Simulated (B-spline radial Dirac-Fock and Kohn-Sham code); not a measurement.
# X-ray scattering factor of Ra⁷⁵⁺

System: Ra⁷⁵⁺, [Ne] 3s2 3p1.

Calculated with a B-spline atomic structure program, using configuration-average Dirac-Fock orbitals. f₀ is the Fourier transform of the spherical electron density, S the Waller-Hartree incoherent function, and s = sin θ/λ.

```
s (Å⁻¹)      f₀      S
      0  13.000  0.000
   0.05  12.998  0.003
    0.1  12.992  0.011
   0.15  12.983  0.025
    0.2  12.969  0.045
   0.25  12.952  0.070
    0.3  12.931  0.100
   0.35  12.906  0.136
    0.4  12.878  0.176
   0.45  12.846  0.222
    0.5  12.810  0.273
    0.6  12.728  0.388
    0.7  12.633  0.520
    0.8  12.525  0.667
    0.9  12.405  0.829
      1  12.274  1.002
    1.1  12.132  1.185
    1.2  11.981  1.376
    1.4  11.655  1.773
    1.6  11.301  2.181
    1.8  10.929  2.587
      2  10.546  2.982
    2.5   9.581  3.888
      3   8.667  4.661
    3.5   7.848  5.328
      4   7.135  5.926
      5   5.974  7.001
      6   5.039  7.948
```

f₀ starts at the number of electrons, 13, and has fallen to half at s ≈ 4.55 Å⁻¹. The sum of ⟨r²⟩ over the electrons is 0.1046 bohr².
